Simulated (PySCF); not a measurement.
A PySCF script (with the pyscf-properties extension) for the NMR shieldings of `COB(CB(C)F)C(C)C`, C6H15B2FO, on a GFN2-xTB geometry:

```python
import basis_set_exchange as bse
import numpy as np
from pyscf import gto, dft
from pyscf.prop import nmr

atoms = """
C    -0.475895    2.966132    0.077196
O    -1.058381    1.705151    0.311360
B    -0.615408    0.527559   -0.120041
C     0.691524    0.339995   -1.043050
B     2.009359    0.570922   -0.219730
C     2.838509   -0.566046    0.501286
F     2.446040    1.823620   -0.072697
C    -1.510101   -0.735874    0.319438
C    -0.701558   -1.791069    1.081896
C    -2.187222   -1.391610   -0.891353
H    -1.228779    3.725071    0.295150
H    -0.143475    3.067802   -0.958282
H     0.384475    3.110495    0.732766
H     0.629405    1.078627   -1.844911
H     0.674994   -0.649120   -1.493320
H     2.418803   -0.749150    1.489767
H     3.877156   -0.279544    0.648751
H     2.815602   -1.514332   -0.027393
H    -2.305069   -0.382924    0.984588
H     0.097843   -2.182793    0.458271
H    -1.342375   -2.619333    1.380268
H    -0.258341   -1.360100    1.976311
H    -2.794461   -0.667622   -1.429261
H    -2.830271   -2.209761   -0.571389
H    -1.443311   -1.791951   -1.576487
"""
names = dict.fromkeys(["C", "O", "B", "F", "H"], "pcSseg-1")
basis = {el: gto.basis.parse(bse.get_basis(n, elements=[el], fmt="nwchem")) for el, n in names.items()}
mol = gto.M(atom=atoms, basis=basis, charge=0, verbose=0)
mf = dft.RKS(mol, xc="PBE0")
mf.grids.level = 2
mf.grids.alignment = dft.numint.BLKSIZE   # the property module wants whole blocks of grid points
mf.conv_tol = 1e-9
mf.kernel()

calc = nmr.RKS(mf)   # GIAO
C = mf.mo_coeff
Co = C[:, mf.mo_occ > 0]
resp = mf.gen_response(singlet=True, hermi=2)
def vind(x):   # induced exchange potential for any number of trial vectors
    d = np.einsum("pi,xij,qj->xpq", C, 2 * x.reshape(-1, C.shape[1], Co.shape[1]), Co, optimize=True)
    return np.einsum("xpq,pi,qj->xij", resp(d - d.transpose(0, 2, 1)), C, Co, optimize=True).ravel()
mo1, _ = nmr.rhf.solve_mo1(calc, with_cphf=vind)
sigma = calc.kernel(mo1)
for i, s in enumerate(sigma):   # ppm
    print("%2d %-2s %9.2f" % (i, mol.atom_pure_symbol(i), np.trace(s) / 3))
```

Q: Give the expected output.

A: 
```
 0 C     129.99
 1 O     161.06
 2 B      51.31
 3 C     165.61
 4 B      41.60
 5 C     178.30
 6 F     180.20
 7 C     159.06
 8 C     166.27
 9 C     166.03
10 H      27.62
11 H      27.62
12 H      27.55
13 H      30.70
14 H      30.06
15 H      31.25
16 H      31.23
17 H      30.98
18 H      30.65
19 H      30.81
20 H      30.68
21 H      30.87
22 H      30.78
23 H      30.70
24 H      30.95
```

These numbers come from an equivalent density-fitted implementation of the same equations, which agrees with the script to about 0.01 ppm for H and up to a few tenths of a ppm for heavy atoms, so last digits may differ.

Size and cost of the density-fitted run: 245 basis functions, 74 s wall time on 1 thread of an Intel Xeon, shared host; peak memory 1.1 GiB.
